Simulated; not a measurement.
All-electron atom: At XLIV in [Kr] 4d6.

Method: non-relativistic Kohn-Sham, PBE, spin-polarised, spherical densities, point nucleus; open shells are filled with parallel spins first (spin-orbit coupling, left out, can overturn this in heavy ions); relativity is left out, which matters for an element this heavy; computed with a radial shooting solver on a logarithmic mesh with Libxc functionals.

Energy parts (eV):
part                       energy
total                  -546337.38
kinetic                 546271.39
electron-nucleus      -1208565.18
Hartree                 124207.66
exchange-correlation     -8251.24

Orbitals (lengths in bohr, moments of r in powers of bohr):
orbital	occ.	eigenvalue (eV)	<r^2>
1s up	1	-87128.97	0.0004234
1s down	1	-87128.85	0.0004234
2s up	1	-16458.43	0.006540
2s down	1	-16452.60	0.006540
2p up	3	-15943.37	0.004814
2p down	3	-15938.88	0.004813
3s up	1	-5434.521	0.03903
3s down	1	-5431.422	0.03896
3p up	3	-5194.095	0.03569
3p down	3	-5191.057	0.03563
3d up	5	-4750.828	0.02714
3d down	5	-4746.449	0.02712
4s up	1	-2491.105	0.1524
4s down	1	-2479.591	0.1528
4p up	3	-2382.632	0.1502
4p down	3	-2370.991	0.1506
4d up	5	-2188.338	0.1420
4d down	1	-2176.371	0.1424

The highest occupied level is 4d down at -2176.4 eV. Summed over all electrons, <r^2> = 2.666 bohr^2, which gives a Langevin (diamagnetic) susceptibility term of -2.11 x 10^-6 cm^3/mol. The spin density at the nucleus is -5.410 e/bohr^3 (1s -1.033, 2s -5.483, 3s -6.767, 4s 7.873). The density falls to 0.001 e/bohr^3 at r = 0.98 bohr.

Run time: the run behind this needed 0.19 s of wall time on one thread (processor not recorded).
